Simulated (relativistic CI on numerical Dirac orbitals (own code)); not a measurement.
## Lr⁴⁺ (5f13) in a crystal field

Calculated by Dirac-Coulomb-Breit CI, KLI orbitals optimised for each configuration, QED by a radiative potential, one configuration in a parametric crystal field, unscaled Slater integrals (own radial code).

Field parameters in Wybourne normalisation; cubic f-shell fields have B⁴₄ = √(5/14) B⁴₀ and B⁶₄ = −√(7/2) B⁶₀. The field is a parameter set, without covalency.

S and J are read from ⟨S²⟩ = S(S + 1) and ⟨J²⟩ = J(J + 1) of each level; they are not fictitious spins.

D4h, B20 = 2450, B40 = 3120, B44 = 1420, B60 = 110, B64 = 1290 cm⁻¹, the lowest 7 levels:

```json
{"E (cm⁻¹)": "0.0", "Degeneracy": "2", "Irrep": "Γ6", "S": "0.50", "J": "3.50"}
{"E (cm⁻¹)": "604", "Degeneracy": "2", "Irrep": "Γ7", "S": "0.50", "J": "3.50"}
{"E (cm⁻¹)": "1496", "Degeneracy": "2", "Irrep": "Γ6", "S": "0.50", "J": "3.50"}
{"E (cm⁻¹)": "1709", "Degeneracy": "2", "Irrep": "Γ7", "S": "0.50", "J": "3.50"}
{"E (cm⁻¹)": "20951", "Degeneracy": "2", "Irrep": "Γ6", "S": "0.50", "J": "2.50"}
{"E (cm⁻¹)": "21967", "Degeneracy": "2", "Irrep": "Γ7", "S": "0.50", "J": "2.50"}
{"E (cm⁻¹)": "22524", "Degeneracy": "2", "Irrep": "Γ7", "S": "0.50", "J": "2.50"}
```

Principal g values of the ground doublet: 1.17, 4.58, 4.58.

Oh, B40 = -10230, B60 = 1480 cm⁻¹, the lowest 5 levels:

| E (cm⁻¹) | Degeneracy | Irrep | S | J |
| --- | --- | --- | --- | --- |
| 0.0 | 2 | Γ7 | 0.50 | 3.49 |
| 3349 | 4 | Γ8 | 0.50 | 3.50 |
| 4347 | 2 | Γ6 | 0.50 | 3.50 |
| 21958 | 2 | Γ7 | 0.50 | 2.51 |
| 24673 | 4 | Γ8 | 0.50 | 2.50 |

Principal g values of the ground doublet: 3.51, 3.51, 3.51.

Oh, B40 = -3930, B60 = 1320 cm⁻¹, the lowest 5 levels:

```tsv
E (cm⁻¹)	Degeneracy	Irrep	S	J
0.0	2	Γ7	0.50	3.50
1522	4	Γ8	0.50	3.50
1581	2	Γ6	0.50	3.50
21339	2	Γ7	0.50	2.50
22391	4	Γ8	0.50	2.50
```

Principal g values of the ground doublet: 3.49, 3.49, 3.49.

Oh, B40 = -4580, B60 = -2450 cm⁻¹, the lowest 5 levels:

```tsv
E (cm⁻¹)	Degeneracy	Irrep	S	J
0.0	2	Γ7	0.50	3.50
324	4	Γ8	0.50	3.50
2144	2	Γ6	0.50	3.50
20722	2	Γ7	0.50	2.50
22096	4	Γ8	0.50	2.50
```

Principal g values of the ground doublet: 3.39, 3.39, 3.39.

Oh, B40 = -9260, B60 = -2550 cm⁻¹, the lowest 5 levels:

```json
{"E (cm⁻¹)": "0.0", "Degeneracy": "2", "Irrep": "Γ7", "S": "0.50", "J": "3.50"}
{"E (cm⁻¹)": "1416", "Degeneracy": "4", "Irrep": "Γ8", "S": "0.50", "J": "3.49"}
{"E (cm⁻¹)": "4087", "Degeneracy": "2", "Irrep": "Γ6", "S": "0.50", "J": "3.50"}
{"E (cm⁻¹)": "20888", "Degeneracy": "2", "Irrep": "Γ7", "S": "0.50", "J": "2.50"}
{"E (cm⁻¹)": "23692", "Degeneracy": "4", "Irrep": "Γ8", "S": "0.50", "J": "2.51"}
```

Principal g values of the ground doublet: 3.44, 3.44, 3.44.

The next free-ion level lies 20842 cm⁻¹ above the lowest; the field splits the ground level into components whose J stays near 7/2 as long as their spread is small against that gap.

Levels of this model without a field, named by their leading LS term: 2F°_7/2 0, 2F°_5/2 20842 cm⁻¹.
